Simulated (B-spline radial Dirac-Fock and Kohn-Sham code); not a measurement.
Level of theory: ΔSCF Dirac-Fock with Breit, self-energy and vacuum polarisation, finite nucleus, configuration average; a radial atomic solver. Free neutral atoms.

**Question.** Order these X-ray lines by photon energy, lowest first.
A. Ac Lγ3
B. Ra Lγ1
C. At Lβ3
D. Md Lα2
E. Hg Lγ2
F. Rn Lβ6

**Answer.** F (13512.7 eV), C (14071.7 eV), E (14163.5 eV), D (16463.9 eV), B (17842.5 eV), A (18922.3 eV).

Values without a named source are computed, but for edge energies of neutral atoms, which are taken from tables.
